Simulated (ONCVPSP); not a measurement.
What one change does to a pseudopotential (Cm (Z = 96), ONCV)

* Element: Cm
* Generator: ONCVPSP 4.0.1
* Type: optimised norm-conserving Vanderbilt (ONCV)
* Functional: PBE
* Relativity: fully relativistic
* Frozen core: [Xe] 4f14 5d10
* Valence charge: 18
* Reference configuration: 5f7 6s2 6p6 6d1 (charge +2)
* Partial waves: 6s: rc 2.10 bohr, ncon 4, nbas 7, qcut 6.2 1/bohr, 2 projectors, debl 1.5 Ha; 6p: rc 1.65 bohr, ncon 5, nbas 10, qcut 5.5 1/bohr, 2 projectors, debl 3.2 Ha; 6d: rc 3.50 bohr, ncon 5, nbas 10, qcut 4.7 1/bohr, 2 projectors, debl 3.8 Ha; 5f: rc 1.55 bohr, ncon 4, nbas 9, qcut 13 1/bohr, 2 projectors, debl 1.6 Ha
* Local potential: polynomial inside 1.45 bohr (lpopt 1, dvloc0 -1 Ha)
* Core correction: Teter function, fcfact 3, rcfact 1.65

Open shells are filled in proportion to 2j + 1.

In the s channel the program set the typed energies aside and used -2.558, 0.050 Ha.

Change: p: rc 2.44.

Cutoffs: the cutoffs (Ha) at which the residual kinetic energy of the hardest occupied pseudo-wave falls to 1 and 0.1 mHa per electron; they do not see the model core or the augmentation charge, which bear on the density cutoff. Errors are all-electron minus pseudo energies relative to the spin-unpolarised reference configuration.

How do hardness, ghosts and transferability respond?

The potential gets softer (57 Ha and 116 Ha → 57 Ha and 65 Ha); of the 4 tests that both files solve, the error grows in 1 and shrinks in 0 by more than 15 % and 0.3 meV (median size 5.3 → 6.3 meV); neither file shows a bound ghost. A larger radius leaves more room for a smooth pseudo-wave, so fewer plane waves are needed.

```csv
quantity,base,changed
"cutoff, loose",57 Ha,57 Ha
"cutoff, tight",116 Ha,65 Ha
loose cutoff by channel,"s 13 Ha, p 45 Ha, d 6.2 Ha, f 57 Ha","s 13 Ha, p 11 Ha, d 6.2 Ha, f 57 Ha"
bound ghosts,none,none
GHOST(+) flags under 300 eV,s at 56.1 eV,"s at 56.1 eV, p3/2 at 136.2 eV"
"error for 5f7 6s2 6p6 6d1 7s2, meV [ΔE -19.99 eV]",-7.7,-7.6
"error for 5f7 6s2 6p6 6d1 7s1, meV [ΔE -12.84 eV]",-2.9,-2.8
"error for 5f7 6s2 6p6 6d0, meV [ΔE 18.72 eV]",-22,-22
"error for 5f7 6s2 6p6 6d1 7p2, meV [ΔE -12.82 eV]",+0.3,+5.0
s: phases at 2.13 bohr within 0.05 rad from the reference energy up to (Ha; the scan ends near 5),2.0,2.0
d5/2: phases at 3.56 bohr within 0.05 rad from the reference energy up to (Ha; the scan ends near 5),0.3,0.3
d3/2: phases at 3.56 bohr within 0.05 rad from the reference energy up to (Ha; the scan ends near 5),to the end of the scan,to the end of the scan
f7/2: phases at 1.57 bohr within 0.05 rad from the reference energy up to (Ha; the scan ends near 5),to the end of the scan,to the end of the scan
f5/2: phases at 1.57 bohr within 0.05 rad from the reference energy up to (Ha; the scan ends near 5),to the end of the scan,to the end of the scan
"rms error of d²Exc/dni dnj with the model core, mHa",2.73,2.73
```

Of two timed runs behind this, the shorter took 11 s of wall time and the longer 12 s, on one thread (processor not recorded).
